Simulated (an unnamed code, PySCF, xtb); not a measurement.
Reaction 2 R1 → P1, each structure at its B3LYP-D3(BJ)/def2-TZVP stationary point, reached from a drawn start (curvature not checked).
R1, N2 (SMILES N#N) (charge 0, multiplicity 1):
```xyz
2

N      0.0000     0.0000     0.5455
N      0.0000     0.0000    -0.5455
```
P1, N4 (SMILES N#N.N#N) (charge 0, multiplicity 1):
```csv
atom,x (Å),y (Å),z (Å)
N,0.0000,0.0000,-3.1016
N,0.0000,0.0000,-2.0106
N,0.0000,0.0000,2.0106
N,0.0000,0.0000,3.1016
```

```
level                                  reaction energy (kcal/mol)  minus CCSD(T)/CBS(aug-cc-pVTZ, aug-cc-pVQZ)
-------------------------------------  --------------------------  -------------------------------------------
GFN1-xTB                                                    -0.11                                        -0.05
HF/aug-cc-pVDZ                                               0.07                                         0.13
HF/aug-cc-pVTZ                                               0.06                                         0.12
HF/aug-cc-pVQZ                                               0.09                                         0.14
SVWN5/def2-TZVPPD                                           -0.14                                        -0.08
PBE/def2-TZVPPD                                             -0.06                                         0.00
PBE-D4/def2-TZVPPD                                          -0.17                                        -0.11
BLYP/def2-TZVPPD                                             0.16                                         0.21
BLYP-D3(BJ)/def2-TZVPPD                                     -0.02                                         0.04
BLYP-D4/def2-TZVPPD                                          0.00                                         0.06
revPBE/def2-TZVPPD                                           0.01                                         0.07
revPBE-D3(BJ)/def2-TZVPPD                                   -0.16                                        -0.10
revPBE-D4/def2-TZVPPD                                       -0.15                                        -0.09
r2SCAN/def2-TZVPPD                                           0.07                                         0.13
r2SCAN-D3(BJ)/def2-TZVPPD                                   -0.01                                         0.05
r2SCAN-D4/def2-TZVPPD                                        0.00                                         0.06
B97M-V/def2-TZVPPD                                          -0.07                                        -0.02
B3LYP-D3(BJ)/def2-TZVPPD                                    -0.05                                         0.01
B3LYP-D4/def2-TZVPPD                                        -0.04                                         0.02
PBE0-D4/def2-TZVPPD                                         -0.12                                        -0.07
BHLYP/def2-TZVPPD                                            0.07                                         0.13
BHLYP-D3(BJ)/def2-TZVPPD                                    -0.05                                         0.01
BHLYP-D4/def2-TZVPPD                                        -0.05                                         0.01
M06-2X/def2-TZVPPD                                          -0.09                                        -0.04
CAM-B3LYP/def2-TZVPPD                                        0.04                                         0.10
CAM-B3LYP-D3(BJ)/def2-TZVPPD                                -0.09                                        -0.03
CAM-B3LYP-D4/def2-TZVPPD                                    -0.07                                        -0.01
wB97M-V/def2-TZVPPD                                         -0.08                                        -0.02
B2PLYP-D3(BJ)/def2-TZVPPD                                   -0.09                                        -0.03
MP2/aug-cc-pVDZ                                             -0.23                                        -0.17
MP2/aug-cc-pVTZ                                             -0.18                                        -0.13
MP2/aug-cc-pVQZ                                             -0.12                                        -0.06
MP2/CBS(aug-cc-pVTZ, aug-cc-pVQZ)                           -0.09                                        -0.03
SCS-MP2/aug-cc-pVTZ                                         -0.15                                        -0.09
CCSD/aug-cc-pVDZ                                            -0.17                                        -0.12
CCSD/aug-cc-pVTZ                                            -0.13                                        -0.08
CCSD/aug-cc-pVQZ                                            -0.06                                        -0.01
CCSD(T)/aug-cc-pVDZ                                         -0.22                                        -0.16
CCSD(T)/aug-cc-pVQZ                                         -0.09                                        -0.04
CCSD(T)/CBS(aug-cc-pVTZ, aug-cc-pVQZ)                       -0.06                                         0.00
```

 The comparison column counts from a level with limits of its own.

P less R. No zero-point or thermal terms. One arrangement of each flexible species, with no search for the lowest. No counterpoise correction.

Cores are frozen in the correlated methods. CBS: X⁻³ extrapolation of the correlation energy, Hartree–Fock from the larger set.

Codes used: unnamed code (Gaussian orbitals); PySCF for M06-2X and the D3/D4 terms; xtb for the GFN methods. All values are computed, each at the level named.

The unnamed code is a first-principles code.
